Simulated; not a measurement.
Q: These are the eigenvalues of the occupied orbitals of an atom or ion with whole-number occupations (Ry). All-electron calculation, Dirac Kohn-Sham, RPBE, spin-unpolarised, spherical densities, point nucleus. Program: a radial shooting solver on a logarithmic mesh with Libxc functionals.

| orbital | eigenvalue |
|---|---|
| 1s1/2 | -11025.54 |
| 2s1/2 | -2144.941 |
| 2p1/2 | -2073.048 |
| 2p3/2 | -1595.342 |
| 3s1/2 | -558.5205 |
| 3p1/2 | -526.2223 |
| 3p3/2 | -413.1788 |
| 3d3/2 | -364.9662 |
| 3d5/2 | -343.6555 |
| 4s1/2 | -150.5472 |
| 4p1/2 | -135.6397 |
| 4p3/2 | -104.6793 |
| 4d3/2 | -81.92747 |
| 4d5/2 | -76.51241 |
| 4f5/2 | -46.53199 |
| 4f7/2 | -45.01003 |
| 5s1/2 | -35.07630 |
| 5p1/2 | -28.88619 |
| 5p3/2 | -20.74345 |
| 5d3/2 | -11.88509 |
| 5d5/2 | -10.69397 |
| 6s1/2 | -5.13136 |
| 6p1/2 | -3.29644 |
| 6p3/2 | -2.08568 |
| 5f5/2 | -0.96690 |
| 5f7/2 | -0.79562 |
| 6d3/2 | -0.43457 |
| 6d5/2 | -0.39326 |

Which element is it, and in what charge state? The configuration may be excited. Open shells, if any, are shared by 2j + 1.

A: Z = 102, nobelium, charge +1: No+ in [Rn] 5f14 6d1. The list shows which subshells hold electrons but not how many an open one holds; the 1s level, -5512.8 hartree, gives Z - s = 105.0 by -(Z - s)^2/2, which with screening and relativity narrows Z to a few neighbours, and the depths of the outer levels then fix element, charge and occupations together.

Cost: the run behind this took 0.28 s (wall time) on one thread (processor not recorded).
